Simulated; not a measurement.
Reactions of C₃H₈MgO, SMILES `C[CH2][Mg][O]C`.

Gas-phase electronic energies from the program, PBE0-D4/def2-TZVP geometries. CCSD(T)/CBS adds triple-zeta CCSD(T) − MP2 to the extrapolated MP2 energy (def2 sets, frozen cores). This one scheme is used for every species. Functionals use def2-TZVPP. Open shells (•) are unrestricted, without spin–orbit coupling. For Br, Mg outer-core shells are correlated without core-valence functions, which leaves a few kJ/mol of doubt a bond. Scalar relativity is left out up to krypton. Each species was taken in one conformer, which may not be the lowest.

```tsv
reaction	r2SCAN-D4 (kJ/mol)	CCSD(T)/CBS(def2) (kJ/mol)
`C[CH2][Mg][O]C` + HCl → `C[O][Mg][Cl]` + `CC`	-238	-229
`C[CH2][Mg][O]C` + H₂ → `C[CH2][MgH]` + CH₃OH	108	112
`C[CH2][Mg][O]C` + HBr → `C[CH2][Mg][Br]` + CH₃OH	-96	-92
`C[CH2][Mg][O]C` + `N[SiH](N)F` → `CN[SiH](N)F` + `C[CH2][Mg][OH]`	-14	-18
`C[CH2][Mg][O]C` + `OB(F)F` → `CCOB(F)F` + `C[O][MgH]`	41	51
`C[CH2][Mg][O]C` + CH₃OH → `C[O][Mg][O]C` + `CC`	-151	-145
`C[CH2][Mg][O]C` → `C[O][MgH]` + `C=C`	120	117
`C[CH2][Mg][O]C` → `C[CH2][Mg]`• + `C[O]`•	384	442
`C[CH2][Mg][O]C` + H₂ → `C[O][MgH]` + `CC`	-55	-48
`C[CH2][Mg][O]C` + NH₃ → `C[CH2][Mg][NH2]` + CH₃OH	68	68
```

Largest T1 diagnostic: 0.019, for `C[O]`•.

Wall times of runs on species here (2 to 13 atoms): PBE0-D4/def2-TZVPP single point (21 runs), 0.05 to 4.5 s each; PBE0-D4/def2-TZVP vibrational analysis (21 runs), 0.15 s to 4.2 min each. They ran on 2 to 4 threads of various AMD EPYC, Arm Neoverse and Intel Xeon processors (where recorded). Some hosts were shared, so the times are rough. The program was a development build.
